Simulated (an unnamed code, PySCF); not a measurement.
Reaction R1 → P1, each structure at its B3LYP-D3(BJ)/def2-TZVP stationary point, reached from a drawn start; harmonic modes at that level show minima.
R1, FGe2H7O (SMILES F.[GeH3][O][GeH3]) (charge 0, multiplicity 1):
```xyz
11

O      0.1070    -0.2368    -0.1640
Ge    -1.6017    -0.3620     0.3988
H     -2.0935    -1.7091    -0.1340
H     -2.3774     0.8282    -0.1914
H     -1.5937    -0.2993     1.9359
Ge     1.2616     1.1166     0.1322
H      0.6528     2.3925    -0.4744
H      2.5545     0.6904    -0.5659
H      1.4299     1.2631     1.6543
H      0.6658    -1.4768    -1.0382
F      0.9946    -2.2069    -1.5536
```
P1, FGe2H7O (SMILES [F][GeH3].[OH][GeH3]) (charge 0, multiplicity 1):
```xyz
11

Ge    -1.49292    -0.70008     1.48877
H     -0.97384    -1.66508     0.42000
H     -2.53769     0.29241     0.97669
H     -1.92618    -1.41872     2.77419
F     -0.09557     0.26911     1.98707
Ge     1.40086     0.37598    -1.61652
H      2.73392     1.12982    -1.44345
H      0.89633     0.45187    -3.06249
H      1.56269    -1.08883    -1.15959
O      0.11385     1.17025    -0.65478
H      0.31854     1.18317     0.29010
```

P less R. No zero-point or thermal terms; no spin–orbit coupling. One arrangement of each flexible species, with no search for the lowest. No counterpoise correction.

Correlated levels freeze the cores. In cc and def2 sets filled d and f shells under p-block atoms count as core.

The values were computed with the unnamed code (Gaussian orbitals); PySCF for the D3/D4 terms. Each number belongs to the level named beside it.

PBE/def2-TZVPPD gives -0.038 eV for the reaction energy.

Task: Where do these levels fall relative to PBE: PBE-D3(BJ)/def2-TZVPPD, r2SCAN/def2-TZVPPD, B3LYP/def2-TZVPPD, wB97M-V/def2-TZVPPD, B2PLYP/def2-TZVPPD, MP2/aug-cc-pVQZ, CCSD(T)/aug-cc-pVTZ.

Result, each level less PBE: PBE-D3(BJ)/def2-TZVPPD 0.017; r2SCAN/def2-TZVPPD -0.021; B3LYP/def2-TZVPPD -0.028; wB97M-V/def2-TZVPPD -0.014; B2PLYP/def2-TZVPPD -0.004; MP2/aug-cc-pVQZ 0.035; CCSD(T)/aug-cc-pVTZ 0.006 eV. 3 of 7 lie above PBE; the widest gap is to MP2/aug-cc-pVQZ.

The unnamed code is a quantum-chemistry and plane-wave program.
